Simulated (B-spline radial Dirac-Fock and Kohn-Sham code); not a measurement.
**Binding energies of Cm⁶⁶⁺**

System: curium as Cm⁶⁶⁺, configuration [Ar] 3d10 4s2; nuclear rms radius 5.8153 fm (A = 247).

The computed values come from a radial B-spline solver: Dirac-Fock ΔSCF + Breit + QED. Correlation energy is missing from these numbers. Energies are counted from the vacuum level.

All terms are in eV, carry their sign (relaxation lowers the binding energy) and add up to the binding energy; ⟨r⟩ is the mean radius of the orbital in the initial state.

| subshell | −ε (Koopmans) | relaxation | Breit | self-energy | vacuum polarisation | binding energy | ⟨r⟩ (bohr) |
| --- | --- | --- | --- | --- | --- | --- | --- |
| K | 133524.4 | -61.61 | -555.30 | -407.11 | 108.36 | 132608.8 | 0.013 |
| L1 | 28953.7 | -22.07 | -71.89 | -68.99 | 17.81 | 28808.6 | 0.053 |
| L2 | 28099.7 | -27.37 | -118.25 | -7.71 | 2.46 | 27948.9 | 0.042 |
| L3 | 23330.6 | -21.43 | -61.49 | -6.58 | -0.50 | 23240.6 | 0.053 |
| M1 | 10407.5 | -3.79 | -16.50 | -16.94 | 4.37 | ? | 0.135 |
| M2 | 10028.0 | -4.74 | -26.69 | -2.44 | 0.68 | 9994.8 | 0.127 |
| M3 | 8855.4 | -3.41 | -13.57 | -1.98 | -0.16 | 8836.3 | 0.144 |
| M4 | 8295.8 | -5.01 | -12.36 | 0.88 | -0.18 | 8279.1 | 0.124 |
| M5 | 8061.7 | -4.42 | -8.59 | 0.30 | -0.17 | 8048.8 | 0.129 |
| N1 | 5123.4 | -0.36 | -5.82 | -5.85 | 1.51 | 5112.9 | 0.268 |

**Question.** Which binding energy belongs in the row of M1?

**Answer.** 10374.6 eV, the sum of the terms in that row (to rounding).

For the deepest level, K (1s), the Breit terms make up -0.419 % of the binding energy, QED -0.225 % and orbital relaxation -0.046 %.

Spin-orbit splittings: 2p 4708.3 eV, 3p 1158.6 eV, 3d 230.3 eV.

Going to the tabulated ground configuration of the next ion removes an electron from N1 (4s), computed at 5112.9 eV. NIST lists 5110 ± 40 eV as the ionisation energy of this species (theoretical), -2.89 eV from the computed value, within the stated uncertainty.
